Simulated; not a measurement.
Hs10+, 98 electrons, occupied as [Rn] 5f12. All-electron calculation, scalar-relativistic Kohn-Sham, LDA (Slater exchange, Perdew-Wang correlation), spin-polarised, spherical densities, finite nucleus; open shells are filled with parallel spins first (spin-orbit coupling, left out, can overturn this in heavy ions); Fermi nuclear charge, rms radius 5.97 fm (estimated from 0.836 A^(1/3) + 0.57 fm). Program: a radial shooting solver on a logarithmic mesh with Libxc functionals.

Normalised radial functions P(r) = r R(r), r in bohr:

r         5d down  6s down
0.001936   0.0004   0.1737
0.002236   0.0006   0.1805
0.002582   0.0008   0.1858
0.002958   0.0011   0.1890
0.003417   0.0017   0.1897
0.003946   0.0024   0.1871
0.004557   0.0035   0.1802
0.005221   0.0049   0.1691
0.006029   0.0070   0.1516
0.006963   0.0101   0.1275
0.008042   0.0144   0.0962
0.009287   0.0205   0.0573
0.01064    0.0285   0.0141
0.01229    0.0401  -0.0377
0.01419    0.0561  -0.0936
0.01639    0.0776  -0.1501
0.01893    0.1063  -0.2025
0.02169    0.1413  -0.2423
0.02504    0.1881  -0.2674
0.02892    0.2460  -0.2671
0.0334     0.3147  -0.2347
0.03858    0.3923  -0.1663
0.0442     0.4693  -0.0700
0.05104    0.5469   0.0571
0.05895    0.6075   0.1919
0.06808    0.6345   0.3075
0.07862    0.6083   0.3721
0.09007    0.5186   0.3595
0.104      0.3444   0.2532
0.1201     0.0923   0.0596
0.1387    -0.2130  -0.1807
0.1602    -0.5226  -0.3980
0.1836    -0.7573  -0.5085
0.212     -0.8742  -0.4637
0.2448    -0.7987  -0.2379
0.2828    -0.5122   0.1146
0.3266    -0.0510   0.4753
0.3741     0.4641   0.6932
0.4321     0.9775   0.6862
0.499      1.3435   0.4058
0.5763     1.4910  -0.0740
0.6603     1.4261  -0.5764
0.7625     1.1960  -1.0078
0.8806     0.8863  -1.2290
1.017      0.5811  -1.2149
1.175      0.3355  -1.0182
1.346      0.1760  -0.7500
1.554      0.0767  -0.4680
1.795      0.0281  -0.2484
2.073      0.0085  -0.1104
2.394      0.0020  -0.0402
2.743      0.0004  -0.0126
3.167      0.0001  -0.0029
3.658      0.0000  -0.0005

5d down: eigenvalue -375.36 eV, 2 radial nodes at r = 0.126, 0.331 bohr, <r> = 0.631 bohr, 90 % of the charge inside 0.909 bohr. 6s down: eigenvalue -253.39 eV, 5 radial nodes at r = 0.0111, 0.0480, 0.125, 0.271, 0.565 bohr, <r> = 0.987 bohr, 90 % of the charge inside 1.38 bohr.

Run time: the run behind this took 0.34 s of wall time on one thread (processor not recorded).
